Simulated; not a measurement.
The numbers below are computed, except where a source is named.
Task: These are the eigenvalues of the occupied orbitals of an atom or ion with whole-number occupations (eV). Code: a radial shooting solver on a logarithmic mesh with Libxc functionals. Model: scalar-relativistic Kohn-Sham, LDA (Slater exchange, Perdew-Wang correlation), spin-unpolarised, spherical densities, point nucleus.

orbital  eigenvalue
1s        -162258.1
2s        -32024.29
2p        -24993.86
3s        -8414.077
3p        -6521.470
3d        -5232.577
4s        -2306.520
4p        -1693.419
4d        -1202.553
4f        -722.1434
5s        -553.7942
5p        -353.6820
5d        -180.9873
6s         -84.6327
6p         -37.0726
5f         -23.4808
7s          -6.6046
6d          -3.1061

Which element is it, and in what charge state? The configuration may be excited.

Result: Z = 105, dubnium, charge 0: Db in [Rn] 5f14 6d3 7s2. The list shows which subshells hold electrons but not how many an open one holds; the 1s level, -5962.9 hartree, gives Z - s = 109.2 by -(Z - s)^2/2, which with screening and relativity narrows Z to a few neighbours, and the depths of the outer levels then fix element, charge and occupations together.

The calculation behind this needed 0.23 s of wall time on one thread (processor not recorded).
